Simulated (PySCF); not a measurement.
Diatomic anions of C with the halogens

PBE0 with double-zeta basis sets in PySCF, for the lowest determinant that a PBE0 search found; no spin–orbit coupling. De refers to high-spin ground-configuration atoms (the charge goes to the atom of lower measured ionisation energy or higher electron affinity, which is not always the lowest computed limit). A positive dipole points towards C; it is taken about the centre of mass and depends on that origin.

| M | basis | charged atom | state (unpaired electrons) | Re (Å) | ωe (cm⁻¹) | De (eV) | μ (D) |
| --- | --- | --- | --- | --- | --- | --- | --- |
| F | aug-cc-pVDZ | F− | triplet (π ↑↑) | 1.440 | 803 | 3.03 | -3.57 |
| Cl | aug-cc-pVDZ/aug-cc-pV(D+d)Z | Cl− | triplet (π ↑↑) | 1.855 | 520 | 2.01 | -3.81 |
| Br | aug-pcseg-1 | Br− | triplet (π ↑↑) | 2.066 | 414 | 1.71 | -4.44 |
| I | aug-cc-pVDZ/aug-cc-pVDZ-PP | I− | triplet (π ↑↑) | 2.259 | 394 | 1.63 | -4.67 |
| At | aug-cc-pVDZ-PP/aug-cc-pVDZ | At− | triplet (π ↑↑) | 2.372 | 371 | n/a | -4.98 |

The shortest bond is that of CF⁻ (1.440 Å), the longest that of AtC⁻ (2.372 Å).

The rows differ in basis set, which adds steps of its own.

Down a group the atoms grow and get heavier, so bonds lengthen and wavenumbers fall; this series shows no clear exception.

These are scalar-relativistic numbers at best; spin–orbit coupling would shift them, the dissociation energy most. For an ion De counts to the pair picked by the measured ionisation energies or electron affinities, which need not be the lowest pair at this level. The highest Kohn–Sham level is positive in some of these anions. Much of that is self-interaction error, but it also means that the finite basis helps to hold the extra electron. States were picked by a PBE0 search and need not be the measured ground states.
